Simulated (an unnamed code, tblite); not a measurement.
Removing and adding an electron: diphenyliodonium bromide (C12H10BrI). Charge 0, multiplicity 1. Geometry: PBE-D4/def2-SVP. The unnamed code, gas phase; energy differences of separate SCF runs; the oxidised species was run as a doublet alone; the reduced species was run as a doublet alone.

Cartesian coordinates in Å:
```
Br 1.286 1.373 1.565
C -1.517 4.094 -2.338
C -2.379 2.990 -2.273
C -1.944 1.789 -1.677
C -0.643 1.740 -1.173
I -0.021 -0.314 -0.541
C 0.622 -1.905 0.904
C -0.257 -2.989 0.933
C 0.124 -4.130 1.666
C 1.350 -4.150 2.348
C 2.204 -3.034 2.304
C 1.839 -1.885 1.580
C 0.235 2.820 -1.212
C -0.216 4.009 -1.812
H -1.863 5.033 -2.795
H -3.404 3.057 -2.669
H -2.619 0.920 -1.618
H -1.220 -2.966 0.398
H -0.554 -4.996 1.711
H 1.640 -5.040 2.927
H 3.167 -3.051 2.838
H 2.474 -0.986 1.559
H 1.234 2.746 -0.758
H 0.462 4.875 -1.866
```

In the def2 sets I takes a core potential; there is no spin–orbit coupling. The xTB rows come from tblite. HOMO above LUMO, or a gap near zero within one spin, warns that the state may not be the lowest or that an electron is smeared out.

Question: Estimate orbital energies and vertical ionisation energies and electron affinities at: GFN1-xTB; GFN2-xTB; PBE-D4/def2-SVP; PBE0-D4/def2-SVP.

Answer: 
| level | −HOMO (eV) | vertical IE (eV) | −LUMO (eV) | vertical EA (eV) | HOMO–LUMO gap (eV) | IE − EA (eV) | remarks |
| --- | --- | --- | --- | --- | --- | --- | --- |
| GFN1-xTB | 10.52 | 12.91 | 9.25 | 6.80 | 1.27 | 6.11 | – |
| GFN2-xTB | 9.70 | 12.34 | 8.35 | 6.09 | 1.35 | 6.25 | – |
| PBE-D4/def2-SVP | 5.40 | 7.81 | 4.13 | 1.93 | 1.27 | 5.87 | HOMO above zero (-1 doublet), gap within one spin near zero (+1 doublet) |
| PBE0-D4/def2-SVP | 6.49 | 7.94 | 3.61 | 2.20 | 2.88 | 5.74 | – |

Relaxing the reduced species (PBE-D4/def2-SVP) changes its energy by -0.67 eV at PBE-D4/def2-SVP, so the adiabatic electron affinity to this nearest minimum is 2.60 eV. On the way the bond Br1–I6 breaks. At PBE0-D4/def2-SVP it is 2.77 eV.     A HOMO above zero means that the electron is unbound at that level or that self-interaction error raises the level; the energy of removing that electron tells which. Raw xTB energy differences between charge states are shifted by several eV; the methods need an empirical correction for them. Sets without diffuse functions give affinities that are too small.

Wall times with 24 atoms in the input: PBE-D4/def2-SVP single point in the unnamed code (4 runs), 7 to 47 s each on 4 threads; PBE0-D4/def2-SVP single point in the unnamed code (3 runs), 13 to 80 s each on 4 threads. They ran on Arm Neoverse V1. The hosts were shared, and the unnamed code was a development build.
